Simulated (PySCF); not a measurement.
Match the calculated data to a structure.

All candidates are C5H5F3O2.

- Rotational structure: rotational constants A, B, C: 3.625, 0.530, 0.505 GHz [GFN2-xTB]
- 1H NMR: chemical shifts (computed TMS as zero) by class: 7.10 (1 H), 6.62 (1 H), 4.04 (3 H) ppm [GIAO PBE0/pcSseg-1]
- Dipole: 3.04 D [PBE0/pcSseg-1]
- 13C NMR: chemical shifts (computed TMS as zero) by class: 171.6 (1 C), 142.4 (1 C), 136.6 (1 C), 131.8 (1 C), 54.7 (1 C) ppm [GIAO PBE0/pcSseg-1]
- NMR, other nuclei: isotropic shieldings of nuclei other than C and H, by class: -84 (1 O), 136 (1 O), 254 (3 F) ppm [GIAO PBE0/pcSseg-1]

Electronic properties: PySCF, gas phase, density fitting. Levels stand in brackets. The structure is a single GFN2-xTB conformer in the gas phase; no vibrational or solvent corrections. NMR values are class means; diastereotopic atoms form classes of their own.

Question: Which candidate is it?
A. `C=COC(=O)CC(F)(F)F`
B. `FC(F)(F)OC1=COCC1`
C. `COC(=O)/C=C/C(F)(F)F`
D. `FC(F)(F)O[C@@H]1C=CCO1`
E. `C=CC(=O)OCC(F)(F)F`

Answer: C. It is `COC(=O)/C=C/C(F)(F)F`. Numbering: `[CH3:1][O:2][C:3](=[O:4])/[CH:5]=[CH:6]/[C:7]([F:8])([F:9])[F:10]`. Its formula, C5H5F3O2, gives 2 degrees of unsaturation: 0 rings and 2 π bonds in the structure found. 5 carbons fall into 5 classes; from least to most shielded: ester carbonyl carbon [C3] (171.6 ppm), alkene CH carbon [C6] (142.4 ppm), alkene CH carbon [C5] (136.6 ppm), CF3 carbon [C7] (131.8 ppm), methoxy carbon [C1] (54.7 ppm). Hydrogen classes from least to most shielded: 1 H on an alkene CH carbon, C6 (7.10 ppm), 1 H on an alkene CH carbon, C5 (6.62 ppm), 3 H on a methoxy carbon, C1 (4.04 ppm). The other shieldings belong to: -84 ppm, ester carbonyl oxygen [O4]; 136 ppm, ester single-bonded oxygen [O2]; 254 ppm, fluorine of a CF3 group [F8/F9/F10]. The optimised geometry has point group Cs and is an asymmetric top.

The others, at the same levels:
- `FC(F)(F)O[C@@H]1C=CCO1` fails: its computed 13C shifts are 143.5 (1 C), 133.3 (1 C), 130.3 (1 C), 112.2 (1 C), 81.0 (1 C) ppm, 1H shifts are 6.72 (1 H), 6.58 (1 H), 6.13 (1 H), 5.20 (1 H), 5.03 (1 H) ppm and rotational constant A is 3.062 GHz (against 3.625 GHz).
- `C=COC(=O)CC(F)(F)F` fails: its computed 13C shifts are 165.9 (1 C), 149.1 (1 C), 133.4 (1 C), 104.9 (1 C), 46.7 (1 C) ppm, 1H shifts are 7.84 (1 H), 5.33 (1 H), 5.06 (1 H), 3.11 (2 H) ppm and rotational constant A is 2.556 GHz (against 3.625 GHz).
- `FC(F)(F)OC1=COCC1` fails: its computed 13C shifts are 138.1 (1 C), 137.9 (1 C), 129.7 (1 C), 69.6 (1 C), 33.7 (1 C) ppm, 1H shifts are 6.44 (1 H), 4.63 (2 H), 3.17 (2 H) ppm and rotational constant A is 3.314 GHz (against 3.625 GHz).
- `C=CC(=O)OCC(F)(F)F` fails: its computed 13C shifts are 171.3 (1 C), 144.9 (1 C), 134.7 (1 C), 132.2 (1 C), 62.8 (1 C) ppm, 1H shifts are 7.20 (1 H), 6.47 (1 H), 6.43 (1 H), 4.96 (2 H) ppm and rotational constant A is 3.217 GHz (against 3.625 GHz).

Each candidate is one conformer, not necessarily the lowest. Dipoles, sizes and rotational constants follow the conformer. The torsions of the flexible species, by atom-mapped SMILES:
- `[CH3:1][O:2][C:3](=[O:4])/[CH:5]=[CH:6]/[C:7]([F:8])([F:9])[F:10]`: C1–O2–C3–O4 0°, O2–C3–C5–C6 180°, C5–C6–C7–F8 -121°
- `[F:1][C:2]([F:3])([F:4])[O:5][C@@H:6]1[CH:7]=[CH:8][CH2:9][O:10]1`: F1–C2–O5–C6 170°, C2–O5–C6–C7 178°
- `[CH2:1]=[CH:2][O:3][C:4](=[O:5])[CH2:6][C:7]([F:8])([F:9])[F:10]`: C1–C2–O3–C4 180°, C2–O3–C4–O5 -2°, O3–C4–C6–C7 -80°, C4–C6–C7–F8 -58°
- `[F:1][C:2]([F:3])([F:4])[O:5][C:6]1=[CH:7][O:8][CH2:9][CH2:10]1`: F1–C2–O5–C6 180°, C2–O5–C6–C7 0°
- `[CH2:1]=[CH:2][C:3](=[O:4])[O:5][CH2:6][C:7]([F:8])([F:9])[F:10]`: C1–C2–C3–O4 2°, C2–C3–O5–C6 177°, C3–O5–C6–C7 -104°, O5–C6–C7–F8 -66°

Timing: 7 timed runs behind this (inputs of 15 atoms) took 17 to 54 s of wall time each (median 30 s), on one thread of AMD EPYC 9R45 or Arm Neoverse V1 (where recorded). Some hosts were shared with other jobs.
